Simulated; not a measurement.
Q: The mean radii <r> (bohr) of the occupied orbitals of an atom or ion are listed with their occupations. Calculated with a radial shooting solver on a logarithmic mesh with Libxc functionals: scalar-relativistic Kohn-Sham, BLYP, spin-polarised, spherical densities, point nucleus.

| orbital | occ. | <r> |
|---|---|---|
| 1s | 2 | 0.01552 |
| 2s | 2 | 0.06520 |
| 2p | 6 | 0.05949 |
| 3s | 2 | 0.1653 |
| 3p | 6 | 0.1665 |
| 3d | 10 | 0.1499 |

Name the element and its charge. Open shells, if any, are filled with parallel spins first.

A: Z = 84, polonium, charge +56: Po56+ in [Ar] 3d10. The 1s radius gives Z: for a bare nucleus <r> = (2 gamma + 1)/(2Z) with gamma = sqrt(1 - (Z/c)^2), 0.01536 bohr for Z = 84, and screening makes it slightly larger (0.01552 here). The occupations add up to 28, and the charge is Z minus that.

Timing: the calculation behind this took 0.15 s of wall time on one thread of Arm Neoverse V2. The host was shared with other jobs, which can slow a run.
